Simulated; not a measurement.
C9H16B⁻, a doped cluster cut from the lattice of diamond (B on a surface site). Charge -1, multiplicity 1. Geometry PBE-D4/def2-SVP.

```xyz
26

C     0.0044    0.6650    1.6372
C    -1.2340    1.2956   -0.4787
C     1.2907    1.1114   -0.4707
C     1.1961   -1.2117    0.4733
C     0.0317   -0.6983   -1.7151
C    -1.3347   -1.1723    0.5237
C     0.0476    1.5172    0.3504
C    -0.0487   -0.8429    1.3092
B    -1.3477   -0.3053   -0.8873
C     1.2582   -0.3894   -0.8321
H    -0.8880    0.9470    2.2418
H     0.9005    0.8844    2.2675
H    -2.1157    1.6370    0.1182
H    -1.2006    1.9547   -1.3813
H     2.2187    1.3421    0.1074
H     1.3364    1.7189   -1.4035
H     2.1215   -1.0381    1.0750
H     1.1731   -2.2985    0.2291
H     0.1207   -0.1270   -2.6721
H     0.0529   -1.7794   -1.9999
H    -2.2209   -0.9391    1.1645
H    -1.3730   -2.2740    0.3362
H     0.1692    2.5895    0.6518
H     0.0060   -1.4075    2.2754
H    -2.3836   -0.5400   -1.5693
H     2.2193   -0.6394   -1.3508
```

Single mean-field runs in def2-TZVP are fitted with def2-universal-jkfit.

Task: Estimate the orbital energies around the gap (eV) with HF/STO-3G, HF/def2-TZVP, PBE-D4/def2-SVP, r2SCAN-D4/def2-TZVP, PBE0-D4/def2-TZVP.

Result: 
```tsv
orbital	HF/STO-3G	HF/def2-TZVP	PBE-D4/def2-SVP	r2SCAN-D4/def2-TZVP	PBE0-D4/def2-TZVP
HOMO−5	-5.99	-7.69	-2.87	-3.30	-4.35
HOMO−4	-5.70	-7.41	-2.78	-3.14	-4.18
HOMO−3	-5.70	-7.41	-2.78	-3.14	-4.18
HOMO−2	-2.82	-5.09	-0.61	-1.09	-2.06
HOMO−1	-2.72	-5.04	-0.61	-1.04	-2.03
HOMO	-2.72	-5.04	-0.60	-1.04	-2.03
LUMO	20.13	6.75	4.25	4.14	4.31
LUMO+1	20.21	7.85	5.52	5.38	5.42
LUMO+2	20.21	7.85	5.52	5.38	5.42
LUMO+3	20.74	7.85	5.67	5.56	5.63
LUMO+4	22.51	8.43	6.19	5.97	6.09
LUMO+5	22.51	8.63	6.19	5.97	6.11
```

Run times: 5 timed runs behind this (inputs of 26 atoms) needed 2.1 to 5.5 s of wall time each (median 4.1 s), on one NVIDIA H100 GPU, with 2 threads of AMD EPYC 7R13. For example: r2SCAN-D4/def2-TZVP single point, 4.1 s; PBE-D4/def2-SVP single point, 5.5 s; PBE0-D4/def2-TZVP single point, 5.5 s. Launch command: `dft run in.yaml --threads 2 --pin off --events-out ev --progress --plain --max-ram 32768MiB --backend cuda --devices 0, --max-vram 18GiB`. This isn't a like-for-like benchmark. The hosts and some GPUs were shared with other jobs. The program was a development build.
